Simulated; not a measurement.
`CCS[SiH3]` and `N[SiH2]CS[SiH3]` differ in one atom or group.

PBE0-D4/def2-TZVP geometries, multiplicity 1. Each molecule was computed in one conformer, which needn't be the lowest.

```tsv
property	`CCS[SiH3]`
HOMO energy (PBE/def2-TZVPP) / eV	-5.70
size of the dipole moment (B3LYP/def2-TZVPP) / D	1.51
size of the dipole moment (PBE/def2-TZVPP) / D	1.52
LUMO energy (PBE/def2-TZVPP) / eV	-0.67
HOMO–LUMO gap (B3LYP/def2-TZVPP) / eV	6.66
size of the dipole moment (ωB97M-V/def2-TZVPP) / D	1.50
```

(1) What does the change do to each property? (Estimate.)

Answers

(1) The program gave:
```csv
property,`N[SiH2]CS[SiH3]`,shift
HOMO energy (PBE/def2-TZVPP) / eV,-5.80,-0.10
size of the dipole moment (B3LYP/def2-TZVPP) / D,0.88,-0.63
size of the dipole moment (PBE/def2-TZVPP) / D,0.93,-0.59
LUMO energy (PBE/def2-TZVPP) / eV,-0.86,-0.19
HOMO–LUMO gap (B3LYP/def2-TZVPP) / eV,6.58,-0.08
size of the dipole moment (ωB97M-V/def2-TZVPP) / D,0.87,-0.63
```

With PBE0 the HOMO falls by 0.10 eV and the LUMO falls by 0.20 eV, so the gap narrows by about 0.10 eV. PBE moves the HOMO by -0.10 eV and ωB97M-V by -0.11 eV. Dipoles are sizes alone; their direction can turn.

B3LYP here is the variant with VWN-RPA as its local correlation; programs differ in this.

Positive LUMOs are unbound, so they and the gaps depend on the basis.

Wall times of runs on species here (12 to 14 atoms): PBE0-D4/def2-TZVPP single point (2 runs), 1.6 to 7.5 s each on 2 threads, plus one NVIDIA H100 GPU for one of the runs; PBE0-D4/def2-TZVP vibrational analysis, 6.6 min on 2 threads. The processor was AMD EPYC 7R13 (where recorded). Some hosts and some GPUs were shared, so the times are rough. The program was a development build.
